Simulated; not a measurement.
Minus the highest occupied eigenvalue as an estimate of the ionisation energy, No20+ to No39+. The LB94 potential has the -1/r tail that LDA and GGA lack but no energy functional. Method: Dirac Kohn-Sham, LB94 model potential, spin-unpolarised, spherical densities, finite nucleus; open shells fill j = l - 1/2 first; Fermi nuclear charge, rms radius 5.9 fm (estimated from 0.836 A^(1/3) + 0.57 fm); computed with a radial shooting solver on a logarithmic mesh with Libxc functionals.

| species | configuration | HOMO | -e(HOMO) (eV) | <r> (bohr) | IE, NIST (eV) | kind |
|---|---|---|---|---|---|---|
| No20+ | [Hg] 5f2 | 5f5/2 | 433.40 | 0.757 | 448 | theory |
| No21+ | [Hg] 5f1 | 5f5/2 | 463.40 | 0.746 | 475 | theory |
| No22+ | [Hg] | 6s1/2 | 508.97 | 0.965 | 496 | theory |
| No23+ | [Xe] 4f14 5d10 6s1 | 6s1/2 | 533.81 | 0.957 | 520 | theory |
| No24+ | [Xe] 4f14 5d10 | 5d5/2 | 702.44 | 0.665 | 701 | theory |
| No25+ | [Xe] 4f14 5d9 | 5d5/2 | 736.83 | 0.659 | 734 | theory |
| No26+ | [Xe] 4f14 5d8 | 5d5/2 | 771.65 | 0.654 | 768 | theory |
| No27+ | [Xe] 4f14 5d7 | 5d5/2 | 806.89 | 0.648 | 805 | theory |
| No28+ | [Xe] 4f14 5d6 | 5d5/2 | 842.55 | 0.643 | 840 | theory |
| No29+ | [Xe] 4f14 5d5 | 5d5/2 | 878.64 | 0.638 | 875 | theory |
| No30+ | [Xe] 4f14 5d4 | 5d3/2 | 937.75 | 0.616 | 934 | theory |
| No31+ | [Xe] 4f14 5d3 | 5d3/2 | 975.53 | 0.612 | 969 | theory |
| No32+ | [Xe] 4f14 5d2 | 5d3/2 | 1013.8 | 0.607 | 1010 | theory |
| No33+ | [Xe] 4f14 5d1 | 5d3/2 | 1052.4 | 0.602 | 1045 | theory |
| No34+ | [Xe] 4f14 | 5p3/2 | 1225.3 | 0.580 | 1220 | theory |
| No35+ | [Kr] 4d10 4f14 5s2 5p5 | 5p3/2 | 1265.9 | 0.576 | 1260 | theory |
| No36+ | [Kr] 4d10 4f14 5s2 5p4 | 5p3/2 | 1306.8 | 0.573 | 1300 | theory |
| No37+ | [Kr] 4d10 4f14 5s2 5p3 | 5p3/2 | 1348.2 | 0.569 | 1350 | theory |
| No38+ | [Kr] 4d10 4f14 5s2 5p2 | 5p1/2 | 1537.6 | 0.511 | 1500 | theory |
| No39+ | [Kr] 4d10 4f14 5s2 5p1 | 5p1/2 | 1583.9 | 0.508 | 1550 | theory |

Reference values: NIST Atomic Spectra Database (exp. = measured, semi-emp. = semi-empirical, theory = theoretical value adopted there). Spin polarisation and multiplet splitting are left out.

Beside tabulated values, note that spin-unpolarised runs miss the spin-polarisation part of the exchange energy of open shells.

Timing: 20 timed runs behind this needed 0.14 to 0.2 s of wall time each (median 0.15 s), on one thread (processor not recorded).
